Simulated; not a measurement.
Effect of the nuclear size on neutral darmstadtium, [Rn] 5f14 6d9 7s1. Calculated with a radial shooting solver on a logarithmic mesh with Libxc functionals: Dirac Kohn-Sham, BLYP, spin-unpolarised, spherical densities, finite nucleus; open shells fill j = l - 1/2 first; Fermi nuclear charge, rms radius 6.05 fm. The rms radius is varied about that value; shifts are against it.

| rms radius (fm) | total energy shift (eV) | density at nucleus (e/bohr^3) | 1s1/2 shift (meV) | 2s1/2 shift (meV) | 6s1/2 shift (meV) | 6p1/2 shift (meV) | 7s1/2 shift (meV) | 6d5/2 shift (meV) | 7p1/2 (empty) shift (meV) |
|---|---|---|---|---|---|---|---|---|---|
| 4.9325 | -765 | 3.497e+07 | -275000 | -57300 | -275 | -36.8 | -28.2 | 5.06 | -0.997 |
| 5.4772 | -395 | 3.188e+07 | -142000 | -29600 | -142 | -19.1 | -14.5 | 2.61 | -0.518 |
| 6.0522 | 0 | 2.918e+07 | 0.000 | 0.000 | 0.000 | 0.000 | 0.000 | 0.000 | 0.000 |
| 6.3548 | 210 | 2.795e+07 | 75500 | 15700 | 75.4 | 10.2 | 7.70 | -1.39 | 0.277 |
| 7.3353 | 898 | 2.46e+07 | 323000 | 67000 | 322 | 43.7 | 32.9 | -5.94 | 1.19 |

Slopes of the eigenvalues against <r^2> in GHz/fm^2, as finite differences over the two radii next to the reference (eigenvalue slopes, not the field-shift constants of lines): 1s1/2 5070000, 2s1/2 1050000, 6s1/2 5070, 6p1/2 681, 7s1/2 518, 6d5/2 -93.2, 7p1/2 (empty) 18.5.

Cost: 5 timed runs behind this took 0.19 to 0.28 s of wall time each (median 0.2 s), on one thread (processor not recorded).
